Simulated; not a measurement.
Consider the redistribution: `CC(C)[Si](F)(F)C(C)C` + `C[CH](C)[InH2]` → `CC(C)[Si](F)(C(C)C)C(C)C` + `[F][InH2]`.

Gas-phase electronic energies from the program, PBE0-D4/def2-TZVP geometries. CCSD(T)/CBS adds triple-zeta CCSD(T) − MP2 to the extrapolated MP2 energy (def2 sets, frozen cores). Functionals use def2-TZVPP. B3LYP here is the variant with VWN-RPA as its local correlation; programs differ in this. HSE06 is defined as in plane-wave codes. Elements past krypton have def2 core potentials. For In outer-core shells are correlated without core-valence functions, which leaves a few kJ/mol of doubt a bond. One conformer a species, not always the lowest.

```json
{"level": "PBE-D4", "ΔE (kcal/mol)": "10.0", "difference from CCSD(T)/CBS": "-3.0"}
{"level": "BLYP-D4", "ΔE (kcal/mol)": "9.9", "difference from CCSD(T)/CBS": "-3.1"}
{"level": "B97M-V", "ΔE (kcal/mol)": "10.8", "difference from CCSD(T)/CBS": "-2.2"}
{"level": "B3LYP-D4", "ΔE (kcal/mol)": "11.3", "difference from CCSD(T)/CBS": "-1.7"}
{"level": "BHLYP-D4", "ΔE (kcal/mol)": "12.9", "difference from CCSD(T)/CBS": "-0.1"}
{"level": "BLYP", "ΔE (kcal/mol)": "14.6", "difference from CCSD(T)/CBS": "1.6"}
{"level": "r2SCAN", "ΔE (kcal/mol)": "13.0", "difference from CCSD(T)/CBS": "0.0"}
{"level": "PBE0", "ΔE (kcal/mol)": "14.1", "difference from CCSD(T)/CBS": "1.1"}
{"level": "B3LYP", "ΔE (kcal/mol)": "15.2", "difference from CCSD(T)/CBS": "2.2"}
{"level": "r2SCANh", "ΔE (kcal/mol)": "13.6", "difference from CCSD(T)/CBS": "0.6"}
{"level": "HSE06", "ΔE (kcal/mol)": "14.1", "difference from CCSD(T)/CBS": "1.1"}
{"level": "CCSD(T)/def2-SVP", "ΔE (kcal/mol)": "9.4", "difference from CCSD(T)/CBS": "-3.6"}
{"level": "HF/def2-TZVPP", "ΔE (kcal/mol)": "17.6", "difference from CCSD(T)/CBS": "4.6"}
{"level": "CCSD/def2-TZVPP", "ΔE (kcal/mol)": "14.6", "difference from CCSD(T)/CBS": "1.6"}
{"level": "HF/CBS(def2)", "ΔE (kcal/mol)": "17.5", "difference from CCSD(T)/CBS": "4.5"}
{"level": "CCSD/CBS(def2)", "ΔE (kcal/mol)": "14.0", "difference from CCSD(T)/CBS": "1.0"}
{"level": "CCSD(T)/CBS", "ΔE (kcal/mol)": "13.0", "difference from CCSD(T)/CBS": "0"}
```

Largest T1 diagnostic among the species: 0.016.

From PBE to PBE0 (25 % exact exchange), in def2-TZVPP and without D4, ΔE moves by +1.3 kcal/mol. In def2-TZVPP, CCSD(T) changes the Hartree–Fock value by −4.0 kcal/mol (the triples alone add −1.0 kcal/mol) and MP2 changes it by −3.6 kcal/mol. The D4 term adds −3.8 kcal/mol with B3LYP and −2.6 kcal/mol with PBE0; it sums over pairs of atoms, weighted by their polarisabilities, and B3LYP, whose exchange is more repulsive, gets the larger term.

CCSD(T)/CBS has its own doubt, a few kJ/mol and more with outer-core shells, so smaller differences from it don't rank the levels.

Wall times of runs on species here (4 to 32 atoms): BHLYP-D4/def2-TZVPP single point (4 runs), 0.85 to 8.5 s each on 2 to 11 threads, plus one NVIDIA H100 GPU for 2 of the runs; PBE-D4/def2-TZVPP single point (4 runs), 0.9 to 6 s each on 2 to 11 threads, plus one NVIDIA H100 GPU for 2 of the runs; B97M-V/def2-TZVPP single point (4 runs), 2.1 to 18 s each on 2 to 11 threads, plus one NVIDIA H100 GPU for 2 of the runs; B3LYP-D4/def2-TZVPP single point (4 runs), 1 to 13 s each on 2 to 11 threads, plus one NVIDIA H100 GPU for 2 of the runs; PBE0-D4/def2-TZVP relaxation (4 runs), 6 to 79 s each on 2 to 11 threads, plus one NVIDIA H100 GPU for 2 of the runs; PBE0-D4/def2-TZVP vibrational analysis (2 runs), 18 s to 10 min each on 2 threads. The processor was AMD EPYC 7R13 (where recorded). Some hosts and some GPUs were shared with other jobs. The program was a development build.
